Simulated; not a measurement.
The numbers below are computed, except where a source is named.
Species: the berkelium ion Bk29+. Configuration: [Xe] 4f14 (the NIST ground configuration).

Level of theory: Dirac Kohn-Sham, PBE, spin-unpolarised, spherical densities, point nucleus (a radial shooting solver on a logarithmic mesh with Libxc functionals).

Energy parts (hartree):
total: -31881.7619
kinetic: 40527.1261
electron-nucleus: -81574.9944
Hartree: 9662.5999
exchange-correlation: -496.4935

Orbitals (lengths in bohr, moments of r in powers of bohr; r(90%) holds 90 % of the orbital's charge):
[
 {"orbital": "1s1/2", "occ.": "2", "eigenvalue (hartree)": "-4881.478", "r(90%)": "0.0234"},
 {"orbital": "2s1/2", "occ.": "2", "eigenvalue (hartree)": "-954.7660", "r(90%)": "0.0825"},
 {"orbital": "2p1/2", "occ.": "2", "eigenvalue (hartree)": "-922.8101", "r(90%)": "0.0712"},
 {"orbital": "2p3/2", "occ.": "4", "eigenvalue (hartree)": "-738.9303", "r(90%)": "0.0857"},
 {"orbital": "3s1/2", "occ.": "2", "eigenvalue (hartree)": "-266.8815", "r(90%)": "0.200"},
 {"orbital": "3p1/2", "occ.": "2", "eigenvalue (hartree)": "-252.4719", "r(90%)": "0.193"},
 {"orbital": "3p3/2", "occ.": "4", "eigenvalue (hartree)": "-209.4016", "r(90%)": "0.219"},
 {"orbital": "3d3/2", "occ.": "4", "eigenvalue (hartree)": "-187.3023", "r(90%)": "0.196"},
 {"orbital": "3d5/2", "occ.": "6", "eigenvalue (hartree)": "-178.8391", "r(90%)": "0.203"},
 {"orbital": "4s1/2", "occ.": "2", "eigenvalue (hartree)": "-91.00573", "r(90%)": "0.418"},
 {"orbital": "4p1/2", "occ.": "2", "eigenvalue (hartree)": "-84.41938", "r(90%)": "0.419"},
 {"orbital": "4p3/2", "occ.": "4", "eigenvalue (hartree)": "-72.71895", "r(90%)": "0.469"},
 {"orbital": "4d3/2", "occ.": "4", "eigenvalue (hartree)": "-62.45279", "r(90%)": "0.471"},
 {"orbital": "4d5/2", "occ.": "6", "eigenvalue (hartree)": "-60.32150", "r(90%)": "0.486"},
 {"orbital": "4f5/2", "occ.": "6", "eigenvalue (hartree)": "-46.83536", "r(90%)": "0.477"},
 {"orbital": "4f7/2", "occ.": "8", "eigenvalue (hartree)": "-46.24251", "r(90%)": "0.483"},
 {"orbital": "5s1/2", "occ.": "2", "eigenvalue (hartree)": "-40.80693", "r(90%)": "0.794"},
 {"orbital": "5p1/2", "occ.": "2", "eigenvalue (hartree)": "-37.99388", "r(90%)": "0.815"},
 {"orbital": "5p3/2", "occ.": "4", "eigenvalue (hartree)": "-34.43505", "r(90%)": "0.891"},
 {"orbital": "5d3/2", "occ.": "0", "eigenvalue (hartree)": "-30.12122", "r(90%)": "0.939"},
 {"orbital": "5d5/2", "occ.": "0", "eigenvalue (hartree)": "-29.48284", "r(90%)": "0.959"},
 {"orbital": "6s1/2", "occ.": "0", "eigenvalue (hartree)": "-23.31073", "r(90%)": "1.32"}
]

The highest occupied level is 5p3/2 at -937.03 eV. The density falls to 0.001 e/bohr^3 at r = 1.43 bohr.

The run behind this took 0.14 s of wall time on one thread (processor not recorded).
